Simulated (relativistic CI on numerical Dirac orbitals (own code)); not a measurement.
# Calculated levels, Og114+

Calculated at this level of theory: Dirac-Coulomb-Breit CI, orbitals from a KLI potential per configuration, QED by a radiative potential, unscaled Slater integrals (own radial code, finite nucleus).

CI space (outside the closed core 1s2): 2s2, 2s 2p, 2p2, 2p 3s, 2s 3s, 2p 3p, 2s 3p, 2s 3d, 2s 4s, 2s 4p, 2s 4d, 2s 4f, 3s2, 3s 3p, 3p2. Levels of other configurations are missing.

```tsv
No.	Configuration	Term	J	E (eV)	%	Landé g	Lifetime (s)
1	2s2	1S	0	0.0	95		
2	2s 2p	3P°	0	154.2	100		
3	2s 2p	3P°	1	186.6	67	1.171	1.44e-09
4	2p2	3P	0	614.0	64		1.58e-11
5	2s 2p	3P°	2	15848.1	100	1.385	6.74e-14
6	2s 2p	1P°	1	16035.8	67	1.081	3.96e-16
7	2p2	3P	1	16157.0	100	1.419	5.26e-16
8	2p2	1D	2	16161.1	66	1.051	5.39e-16
9	2p2	3P	2	31944.9	66	1.233	2.66e-16
10	2p2	1S	0	32081.9	67		2.55e-16
11	2s 3s	3S	1	37213.0	100	1.880	2.46e-16
12	2s 3p	3P°	1	37291.5	60	1.216	1.85e-16
13	2s 3s	1S	0	37307.2	96		3.34e-16
14	2s 3p	3P°	0	37313.5	97		7.47e-15
15	2p 3p	3D	1	37403.9	74	0.553	1.20e-16
16	2p 3s	3P°	0	37417.7	97		3.27e-16
17	2p 3s	3P°	1	37423.9	61	1.217	2.63e-16
18	2p 3p	3P	0	37582.6	64		1.10e-16
19	2s 3p	3P°	2	41965.8	100	1.426	2.64e-15
20	2s 3p	1P°	1	41985.1	67	1.152	4.46e-16
21	2s 3d	3D	2	42012.8	60	1.029	6.35e-17
22	2s 3d	3D	1	42016.6	99	0.495	6.89e-17
23	2p 3p	3D	2	42129.2	49	1.089	1.15e-15
24	2p 3p	3P	1	42133.1	49	1.476	6.17e-16
25	2s 3d	3D	3	42904.5	100	1.272	8.97e-17
26	2s 3d	1D	2	42930.8	61	1.044	8.68e-17
27	2s 4s	3S	1	49427.9	100	1.901	4.15e-16
28	2s 4p	3P°	1	49458.2	67	1.232	2.90e-16
29	2s 4s	1S	0	49463.1	100		4.32e-16
30	2s 4p	3P°	0	49463.5	100		7.44e-16
31	2s 4p	3P°	2	51370.9	100	1.441	3.32e-15
32	2s 4p	1P°	1	51376.6	67	1.177	6.63e-16
33	2s 4d	3D	2	51389.8	61	1.042	1.51e-16
34	2s 4d	3D	1	51390.3	100	0.509	1.53e-16
35	2s 4d	3D	3	51771.2	100	1.287	2.03e-16
36	2s 4f	3F°	3	51780.5	57	1.001	3.61e-16
37	2s 4d	1D	2	51781.7	61	1.065	1.98e-16
38	2s 4f	3F°	2	51783.4	100	0.667	3.61e-16
39	2s 4f	3F°	4	51955.7	100	1.210	3.95e-16
40	2s 4f	1F°	3	51958.7	57	1.031	3.96e-16
41	2p 3s	3P°	2	53265.1	100	1.409	2.37e-16
42	2p 3s	1P°	1	53286.4	67	1.059	1.59e-16
43	2p 3p	3D	2	53315.3	50	1.075	9.78e-17
44	2p 3p	3P	1	53320.2	50	1.392	9.81e-17
45	2p 3p	3D	3	57963.1	100	1.262	2.74e-16
46	2p 3p	1P	1	57966.9	55	1.263	2.71e-16
47	2p 3p	3P	2	58027.2	66	1.261	2.71e-16
48	2p 3p	1S	0	58087.2	67		2.65e-16
```

Energies count from the lowest computed level; ° marks odd parity; lifetimes are radiative, by E1, M1, E2, M2, E3 decay to levels of this space only; some are left blank where a channel outside the calculation adds to the decay or the decay crosses a small, uncertain gap.

The mean weight of the leading LS term, summed over parents, in these 48 levels is 78 %, and that of the leading jj configuration (from the same eigenvectors) 99 %, so jj coupling describes them better and the LS labels are nominal.

At this charge energies of transitions that change n are usually good to better than 1 %, and those within a shell (Δn = 0) to a few per cent.

LS names give the leading component of a level, which can be under half, so a name can repeat, a term be missing and a line seem to break the LS rules.

Run time: the calculation behind this took 1.9 s of wall time on one thread (processor not recorded).
